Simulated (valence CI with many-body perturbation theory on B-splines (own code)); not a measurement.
# Forbidden lines of Rn45+

Calculated by relativistic CI+MBPT: five valence electrons over a frozen Dirac-Fock core [Kr], radial functions for each j: 7 s, 7 p, 8 d, 6 f, 4 g, 1 h, with the one-electron correlation potential Σ1 (screened to all orders), the two-electron term Σ2, the three-electron term Σ3, Breit, model QED; selected single and double excitations, second order for the rest, scaled by the run's own slope (own B-spline code, finite nucleus).

No measured spectrum was set against this ion. As an estimate, large intervals hold to a few tenths of a per cent, small ones and those within an open d or f shell to about a per cent. Excitations out of the core, of the other parity, are not computed and may begin above about 164 eV (a cautious bound); beyond it only levels of the ground parity were kept, without lifetimes.

Lines 1 to 50 of 120 in falling wavelength, among levels below 163.83 eV, chosen from the decays that carry over 1 % of a level's rate. Wavelengths and rates use the calculated energies. Electric multipoles are in the length gauge, E1 and E2 with the static RPA response of the core. S is in atomic units (e²a₀⁴ for E2 and M2, e²a₀⁶ for E3), for M1 in squared Bohr magnetons. Weak lines are less certain than strong ones. Lines between different terms over intervals too small for the method are left out, as are lines whose strength nearly cancels. The highest levels of a list are the least certain.

Levels are named by their leading jj configuration (3d3/2^4 stands for four electrons in 3d with j = 3/2), which in mixed levels can hold well under half, so a name can repeat and another be missing. Letters in brackets count levels of one name in rising energy.

```tsv
λ vac (Å)	Upper	Lower	Type	A (s⁻¹)	S (a.u.)
10400	(4d3/2^3 4d5/2^2) J=11/2	(4d3/2^3 4d5/2^2) J=7/2 [a]	E2	2.99e-07	3.91e-04
5565	(4d3/2^3 4d5/2^2) J=9/2	(4d3/2^3 4d5/2^2) J=11/2	M1	4.40e+01	2.81e+00
3626	(4d3/2^3 4d5/2^2) J=9/2	(4d3/2^3 4d5/2^2) J=7/2 [a]	M1	1.85e+02	3.27e+00
2865	(4d3/2^3 4d5/2^2) J=5/2 [b]	(4d3/2^3 4d5/2^2) J=3/2 [a]	M1	2.87e+02	1.50e+00
2051	(4d3/2^3 4d5/2^2) J=1/2	(4d3/2^3 4d5/2^2) J=3/2 [a]	M1	2.30e+03	1.47e+00
1749	(4d3/2^3 4d5/2^2) J=7/2 [b]	(4d3/2^3 4d5/2^2) J=7/2 [a]	M1	3.43e+02	5.44e-01
1204	(4d3/2^3 4d5/2^2) J=3/2 [b]	(4d3/2^3 4d5/2^2) J=5/2 [b]	M1	9.78e+02	2.53e-01
1160	(4d3/2^3 4d5/2^2) J=5/2 [b]	(4d3/2^3 4d5/2^2) J=5/2 [a]	M1	4.26e+03	1.48e+00
887.9	(4d3/2^2 4d5/2^3) J=3/2 [c]	(4d3/2^2 4d5/2^3) J=5/2 [c]	M1	5.24e+03	5.44e-01
847.6	(4d3/2^3 4d5/2^2) J=3/2 [b]	(4d3/2^3 4d5/2^2) J=3/2 [a]	M1	2.90e+03	2.62e-01
600.0	(4d3/2^2 4d5/2^3) J=5/2 [d]	(4d3/2^2 4d5/2^3) J=5/2 [b]	M1	9.29e+03	4.46e-01
590.8	(4d3/2^3 4d5/2^2) J=3/2 [b]	(4d3/2^3 4d5/2^2) J=5/2 [a]	M1	2.22e+03	6.78e-02
493.5	(4d3/2^2 4d5/2^3) J=1/2 [a]	(4d3/2^3 4d5/2^2) J=3/2 [b]	M1	5.48e+04	4.88e-01
490.4	(4d3/2^2 4d5/2^3) J=5/2 [d]	(4d3/2^2 4d5/2^3) J=7/2 [a]	M1	9.89e+03	2.59e-01
474.1	(4d3/2^2 4d5/2^3) J=3/2 [a]	(4d3/2^3 4d5/2^2) J=3/2 [b]	M1	2.48e+04	3.91e-01
466.8	(4d3/2^2 4d5/2^3) J=5/2 [b]	(4d3/2^3 4d5/2^2) J=3/2 [b]	M1	3.09e+04	7.00e-01
398.5	(4d3/2^2 4d5/2^3) J=5/2 [c]	(4d3/2^3 4d5/2^2) J=3/2 [b]	M1	1.63e+05	2.30e+00
396.4	(4d3/2^2 4d5/2^3) J=3/2 [b]	(4d3/2^3 4d5/2^2) J=3/2 [b]	M1	3.45e+03	3.18e-02
391.5	(4d3/2^2 4d5/2^3) J=9/2 [a]	(4d3/2^3 4d5/2^2) J=7/2 [b]	M1	6.25e+04	1.39e+00
384.6	(4d3/2^2 4d5/2^3) J=7/2 [a]	(4d3/2^3 4d5/2^2) J=5/2 [b]	M1	1.14e+05	1.93e+00
383.9	(4d3/2^2 4d5/2^3) J=5/2 [a]	(4d3/2^3 4d5/2^2) J=3/2 [a]	M1	2.86e+04	3.60e-01
375.4	(4d3/2 4d5/2^4) J=3/2 [a]	(4d3/2^2 4d5/2^3) J=1/2 [b]	M1	2.64e+04	2.07e-01
375.1	(4d3/2^2 4d5/2^3) J=5/2 [a]	(4d3/2^3 4d5/2^2) J=7/2 [a]	M1	8.41e+04	9.88e-01
369.1	(4d3/2^3 4d5/2^2) J=5/2 [a]	(4d3/2^4 4d5/2) J=5/2	M1	6.37e+05	7.12e+00
367.8	(4d3/2^2 4d5/2^3) J=1/2 [a]	(4d3/2^3 4d5/2^2) J=1/2	M1	2.52e+05	9.29e-01
365.7	(4d3/2^2 4d5/2^3) J=7/2 [a]	(4d3/2^3 4d5/2^2) J=9/2	M1	1.65e+05	2.39e+00
363.0	(4d3/2^2 4d5/2^3) J=1/2 [b]	(4d3/2^3 4d5/2^2) J=3/2 [b]	M1	1.86e+04	6.61e-02
357.9	(4d3/2^2 4d5/2^3) J=11/2	(4d3/2^3 4d5/2^2) J=9/2	M1	7.15e+04	1.46e+00
356.9	(4d3/2^2 4d5/2^3) J=3/2 [a]	(4d3/2^3 4d5/2^2) J=1/2	M1	6.08e+04	4.10e-01
355.8	(4d3/2 4d5/2^4) J=7/2 [a]	(4d3/2^2 4d5/2^3) J=5/2 [c]	M1	1.18e+05	1.58e+00
355.7	(4d3/2^2 4d5/2^3) J=5/2 [b]	(4d3/2^3 4d5/2^2) J=7/2 [b]	M1	7.32e+04	7.33e-01
350.8	(4d3/2^2 4d5/2^3) J=9/2 [a]	(4d3/2^3 4d5/2^2) J=9/2	M1	6.05e+03	9.69e-02
350.8	(4d3/2 4d5/2^4) J=5/2 [a]	(4d3/2^2 4d5/2^3) J=3/2 [a]	M1	1.42e+05	1.36e+00
349.1	(4d3/2 4d5/2^4) J=9/2	(4d3/2^2 4d5/2^3) J=7/2 [c]	M1	9.51e+04	1.50e+00
343.8	(4d3/2 4d5/2^4) J=3/2 [a]	(4d3/2^2 4d5/2^3) J=5/2 [c]	M1	1.32e+05	7.97e-01
340.2	(4d3/2 4d5/2^4) J=7/2 [a]	(4d3/2^2 4d5/2^3) J=9/2 [b]	M1	1.09e+05	1.27e+00
340.1	(4d3/2^2 4d5/2^3) J=3/2 [a]	(4d3/2^3 4d5/2^2) J=5/2 [b]	M1	2.16e+05	1.26e+00
336.4	(4d3/2^2 4d5/2^3) J=5/2 [b]	(4d3/2^3 4d5/2^2) J=5/2 [b]	M1	2.51e+05	2.13e+00
336.3	(4d3/2^2 4d5/2^3) J=11/2	(4d3/2^3 4d5/2^2) J=11/2	M1	4.22e+05	7.15e+00
332.2	(4d3/2^2 4d5/2^3) J=7/2 [a]	(4d3/2^3 4d5/2^2) J=7/2 [a]	M1	2.65e+05	2.88e+00
330.1	(4d3/2 4d5/2^4) J=5/2 [b]	(4d3/2^2 4d5/2^3) J=7/2 [c]	M1	6.72e+04	5.37e-01
330.0	(4d3/2^2 4d5/2^3) J=9/2 [a]	(4d3/2^3 4d5/2^2) J=11/2	M1	1.65e+05	2.19e+00
328.6	(4d3/2 4d5/2^4) J=11/2	(4d3/2^2 4d5/2^3) J=9/2 [b]	M1	9.73e+04	1.54e+00
327.9	(4d3/2^2 4d5/2^3) J=9/2 [b]	(4d3/2^3 4d5/2^2) J=7/2 [b]	M1	7.44e+04	9.72e-01
320.8	(4d3/2^2 4d5/2^3) J=5/2 [a]	(4d3/2^3 4d5/2^2) J=5/2 [a]	M1	1.18e+06	8.66e+00
319.9	(4d3/2^2 4d5/2^3) J=7/2 [b]	(4d3/2^3 4d5/2^2) J=7/2 [b]	M1	8.49e+04	8.24e-01
319.9	(4d3/2^2 4d5/2^3) J=9/2 [a]	(4d3/2^3 4d5/2^2) J=7/2 [a]	M1	2.58e+05	3.14e+00
316.4	(4d3/2^3 4d5/2^2) J=7/2 [a]	(4d3/2^4 4d5/2) J=5/2	M1	3.01e+05	2.83e+00
314.6	(4d3/2 4d5/2^4) J=7/2 [a]	(4d3/2^2 4d5/2^3) J=5/2 [b]	M1	2.17e+05	2.00e+00
314.6	(4d3/2^2 4d5/2^3) J=5/2 [c]	(4d3/2^3 4d5/2^2) J=7/2 [b]	M1	2.56e+05	1.77e+00
```

Cost: the calculation behind this needed 8.5 min of wall time on one thread of Intel Xeon at 2.3 GHz. The host was shared with other jobs, which can slow a run.
